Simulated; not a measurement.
Isolated molecules relaxed with PBE0-D4/def2-TZVP; ΔE leaves out vibrations. CCSD(T)/CBS is the MP2 limit (def2-TZVPP, def2-QZVPP) plus CCSD(T) − MP2 in def2-TZVPP, frozen cores. Functionals use def2-TZVPP. B3LYP here is the variant with VWN-RPA as its local correlation; programs differ in this. For As outer-core shells are correlated without core-valence functions, which leaves a few kJ/mol of doubt a bond. Scalar relativity is left out up to krypton. Each species was taken in one conformer, which may not be the lowest.

Consider the formal exchange of groups at the Si–H bond: `O[AsH][SiH3]` + `C=CC(C)(C)C` → `C[SiH2][AsH]O` + `C=CC(C)C`.

| level | ΔE (kcal/mol) | difference from CCSD(T)/CBS |
| --- | --- | --- |
| PBE0-D4 | -9.8 | -1.1 |
| B3LYP-D4 | -9.8 | -1.1 |
| ωB97X-V | -8.9 | -0.2 |
| ωB97M-V | -9.3 | -0.6 |
| PBE | -10.6 | -1.9 |
| PBE0 | -10.4 | -1.7 |
| HF/def2-TZVPP | -9.8 | -1.1 |
| MP2/def2-TZVPP | -8.0 | 0.7 |
| SCS-MP2/def2-TZVPP | -8.0 | 0.7 |
| CCSD/def2-TZVPP | -8.4 | 0.3 |
| CCSD(T)/def2-TZVPP | -8.1 | 0.6 |
| HF/def2-QZVPP | -9.8 | -1.1 |
| MP2/def2-QZVPP | -8.3 | 0.4 |
| SCS-MP2/def2-QZVPP | -8.3 | 0.4 |
| MP2/CBS(def2) | -8.6 | 0.1 |
| CCSD/CBS(def2) | -9.0 | -0.3 |
| CCSD(T)/CBS | -8.7 | 0 |

Largest T1 diagnostic among the species: 0.012.

In def2-TZVPP, CCSD(T) changes the Hartree–Fock value by +1.7 kcal/mol (the triples alone add +0.3 kcal/mol) and MP2 changes it by +1.8 kcal/mol. The D4 term adds +0.9 kcal/mol with B3LYP and +0.5 kcal/mol with PBE0; it sums over pairs of atoms, weighted by their polarisabilities, and B3LYP, whose exchange is more repulsive, gets the larger term.

CCSD(T)/CBS has its own doubt, a few kJ/mol and more with outer-core shells, so smaller differences from it don't rank the levels.

Wall times of runs on species here (8 to 18 atoms): PBE0-D4/def2-TZVPP single point (4 runs), 3.3 to 4.1 s each on 2 to 4 threads, plus one NVIDIA H100 GPU for one of the runs; CCSD(T)/def2-TZVPP single point (4 runs), 12 s to 17 min each on 2 to 4 threads, plus one NVIDIA H100 GPU for one of the runs. They ran on AMD EPYC 7R13 or Arm Neoverse V1. The hosts and some GPUs were shared, so the times are rough. The program was a development build.
